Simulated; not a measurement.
Effect of the nuclear size on neutral lawrencium, [Rn] 5f14 7s2 7p1. Calculated with a radial shooting solver on a logarithmic mesh with Libxc functionals: Dirac Kohn-Sham, BLYP, spin-unpolarised, spherical densities, finite nucleus; open shells fill j = l - 1/2 first; Fermi nuclear charge, rms radius 5.95 fm. The rms radius is varied about that value; shifts are against it.

| rms radius (fm) | total energy shift (eV) | density at nucleus (e/bohr^3) | 1s1/2 shift (meV) | 2s1/2 shift (meV) | 5p1/2 shift (meV) | 6s1/2 shift (meV) | 6p1/2 shift (meV) | 7s1/2 shift (meV) | 7p1/2 shift (meV) |
|---|---|---|---|---|---|---|---|---|---|
| 5.34 | -209 | 1.706e+07 | -77600 | -14800 | -29.0 | -53.0 | -1.25 | -3.51 | 0.933 |
| 5.4589 | -168 | 1.678e+07 | -62500 | -11900 | -23.4 | -42.7 | -1.01 | -2.83 | 0.752 |
| 5.9465 | 0 | 1.575e+07 | 0.000 | 0.000 | 0.000 | 0.000 | 0.000 | 0.000 | 0.000 |
| 6.5412 | 210 | 1.466e+07 | 78100 | 14900 | 29.3 | 53.3 | 1.29 | 3.53 | -0.938 |
| 7.2904 | 482 | 1.352e+07 | 179000 | 34100 | 67.6 | 122 | 3.00 | 8.09 | -2.15 |

Slopes of the eigenvalues against <r^2> in GHz/fm^2, as finite differences over the two radii next to the reference (eigenvalue slopes, not the field-shift constants of lines): 1s1/2 2620000, 2s1/2 500000, 5p1/2 982, 6s1/2 1790, 6p1/2 42.8, 7s1/2 118, 7p1/2 -31.5.

Time and hardware: 5 timed runs behind this needed 0.32 to 0.33 s of wall time each (median 0.32 s), on one thread of Arm Neoverse N1. The hosts were shared with other jobs, which can slow a run.
